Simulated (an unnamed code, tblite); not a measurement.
Cost and result up the ladder for Pb₃SeBr₄ (8 atoms). The state is a singlet with charge 0. Geometry: PBE-D4/def2-SVP.

Cartesian coordinates in Å:
```
Pb -1.772 -0.825 1.905
Pb 2.012 0.435 0.573
Pb -0.742 0.929 -1.775
Se -0.574 1.552 1.000
Br 1.823 2.441 -1.625
Br -2.660 -1.315 -0.732
Br 1.106 -1.281 -1.567
Br 0.807 -1.937 2.223
```

The unnamed code on 6 threads of Intel Xeon on a shared host; xTB runs through tblite. Times are rough, summed over both states, and most runs start from the orbitals of an earlier one. PBE0-D4/def2-SVP serves as the yardstick here, not as an exact answer. The other state is a doublet.

In the def2 sets Pb takes a core potential; there is no spin–orbit coupling. The xTB rows come from tblite. HOMO above LUMO, or a gap near zero within one spin, warns that the state may not be the lowest or that an electron is smeared out. The structure comes from a short search, and lower isomers may exist.

Raw xTB energies of ions are shifted by several eV.

```
           level  functions  wall time  vertical IE (eV)  difference from PBE0-D4/def2-SVP (eV)                                     remarks
        GFN1-xTB         57          –             11.41                                   2.89                                           –
        GFN2-xTB         57          –             13.21                                   4.69                                           –
 PBE-D4/def2-SVP        238       21 s              8.12                                  -0.40  gap within one spin near zero (+1 doublet)
PBE0-D4/def2-SVP        238       47 s              8.52                                   0.00                                           –
```

Wall-clock times with 8 atoms in the input: PBE-D4/def2-SVP single point in the unnamed code (2 runs), 3.2 to 18 s each on 6 threads; PBE0-D4/def2-SVP single point in the unnamed code (2 runs), 8.5 to 38 s each on 6 threads. They ran on Intel Xeon at 2.7 GHz. The machines were shared with other jobs. The unnamed code was a development build.
